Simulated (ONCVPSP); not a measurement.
LDA (Perdew-Zunger) ONCV dataset for platinum, scalar-relativistic all-electron reference.

platinum, optimised norm-conserving Vanderbilt (ONCV), made with ONCVPSP 4.0.1 (LDA (Perdew-Zunger), scalar-relativistic). Core [Kr] 4d10 4f14, reference 5s2 5p6 5d9 6s0.75 6p0.25. Waves: 5s+6s: rc 1.70 bohr, ncon 5, nbas 8, qcut 5.8 1/bohr, 2 projectors; 5p+6p: rc 1.65 bohr, ncon 4, nbas 8, qcut 7.4 1/bohr, 2 projectors; 5d: rc 0.55 bohr, ncon 4, nbas 8, qcut 14.8 1/bohr, 1 projector. Local part: polynomial inside 0.50 bohr (lpopt 4, dvloc0 4 Ha). Core correction: Teter function, fcfact 3.75, rcfact 1.55.

Q: Does the generator finish with these settings?

A: No. ONCVPSP 4.0.1 stopped with "oncvpsp: lschvkbb ERROR 3 2 100": the bound-state solver with the separable projectors failed. The 5d radius of 0.55 bohr lies inside the outermost node of the all-electron wave at 0.57 bohr.

The ONCVPSP run behind this lasted 1.8 s of wall time on one thread (processor not recorded).
